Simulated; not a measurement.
Species: Ta3+. Configuration: [Xe] 4f14 5d1.5 6p0.5 (fractional occupations, a model configuration).

Calculated with a radial shooting solver on a logarithmic mesh with Libxc functionals: scalar-relativistic Kohn-Sham, exchange-only B88, spin-polarised, spherical densities, finite nucleus; open shells are filled with parallel spins first (spin-orbit coupling, left out, can overturn this in heavy ions); Fermi nuclear charge, rms radius 5.3507 fm.

Energy parts (Ry):
total: -31195.0471
kinetic: 34272.0308
electron-nucleus: -76890.4634
Hartree: 12045.9533
exchange: -622.5677

Orbitals (lengths in bohr, moments of r in powers of bohr; <r^-3> diverges for s and p1/2; r(max) is where P^2 peaks):
| orbital | occ. | eigenvalue (Ry) | <1/r> | <r^-3> | <r^2> | r(max) |
|---|---|---|---|---|---|---|
| 1s up | 1 | -4952.571 | 85.40 | - | 0.0004788 | 0.01168 |
| 1s down | 1 | -4952.571 | 85.40 | - | 0.0004788 | 0.01168 |
| 2s up | 1 | -852.7536 | 19.96 | - | 0.007375 | 0.06686 |
| 2s down | 1 | -852.7482 | 19.96 | - | 0.007375 | 0.06686 |
| 2p up | 3 | -747.7727 | 18.15 | 18750 | 0.006082 | 0.05476 |
| 2p down | 3 | -747.7683 | 18.15 | 18750 | 0.006082 | 0.05476 |
| 3s up | 1 | -196.9899 | 7.387 | - | 0.04796 | 0.1887 |
| 3s down | 1 | -196.9890 | 7.387 | - | 0.04796 | 0.1887 |
| 3p up | 3 | -165.7535 | 6.836 | 4159 | 0.04865 | 0.1865 |
| 3p down | 3 | -165.7522 | 6.836 | 4158 | 0.04865 | 0.1865 |
| 3d up | 5 | -129.2503 | 6.464 | 537.6 | 0.04038 | 0.1519 |
| 3d down | 5 | -129.2471 | 6.464 | 537.6 | 0.04038 | 0.1519 |
| 4s up | 1 | -41.85517 | 3.135 | - | 0.2377 | 0.4288 |
| 4s down | 1 | -41.85097 | 3.135 | - | 0.2377 | 0.4288 |
| 4p up | 3 | -31.60531 | 2.851 | 960.0 | 0.2707 | 0.4495 |
| 4p down | 3 | -31.60129 | 2.851 | 960.0 | 0.2706 | 0.4495 |
| 4d up | 5 | -18.47366 | 2.532 | 105.7 | 0.3175 | 0.4613 |
| 4d down | 5 | -18.46844 | 2.532 | 105.7 | 0.3173 | 0.4614 |
| 4f up | 7 | -3.96397 | 2.002 | 17.27 | 0.5179 | 0.4411 |
| 4f down | 7 | -3.94901 | 2.009 | 17.36 | 0.5101 | 0.4410 |
| 5s up | 1 | -7.52806 | 1.215 | - | 1.351 | 0.9882 |
| 5s down | 1 | -7.46567 | 1.221 | - | 1.339 | 0.9859 |
| 5p up | 3 | -5.04245 | 1.023 | 135.1 | 1.849 | 1.122 |
| 5p down | 3 | -4.95567 | 1.031 | 137.9 | 1.821 | 1.117 |
| 5d up | 1.5 | -2.24872 | 0.6973 | 7.669 | 3.889 | 1.500 |
| 5d down | 0 | -2.11270 | 0.7093 | 8.052 | 3.782 | 1.480 |
| 5f up | 0 | -0.78285 | 0.2802 | 0.2115 | 20.71 | 3.726 |
| 6s up | 0 | -2.09194 | 0.4785 | - | 7.918 | 2.438 |
| 6s down | 0 | -1.92589 | 0.4776 | - | 7.988 | 2.426 |
| 6p up | 0.5 | -1.55833 | 0.3974 | 21.44 | 11.43 | 2.942 |
| 6d up | 0 | -0.93204 | 0.2906 | 1.648 | 23.02 | 4.260 |

The highest occupied level is 6p up at -21.202 eV. The configuration is held as typed, so some empty levels lie below it. The density falls to 0.001 e/bohr^3 at r = 3.84 bohr. Spin moment in Bohr magnetons: 2. The electron density at the nucleus is 1.395e+06 e/bohr^3 (large components only). Summed over all electrons, <r^2> = 38.56 bohr^2, which gives a Langevin (diamagnetic) susceptibility term of -30.5 x 10^-6 cm^3/mol. The spin density at the nucleus is -9.045 e/bohr^3 (1s -0.097, 2s -0.459, 3s 0.163, 4s 0.466, 5s -9.118).

Cost: the run behind this took 0.31 s on one thread (processor not recorded).
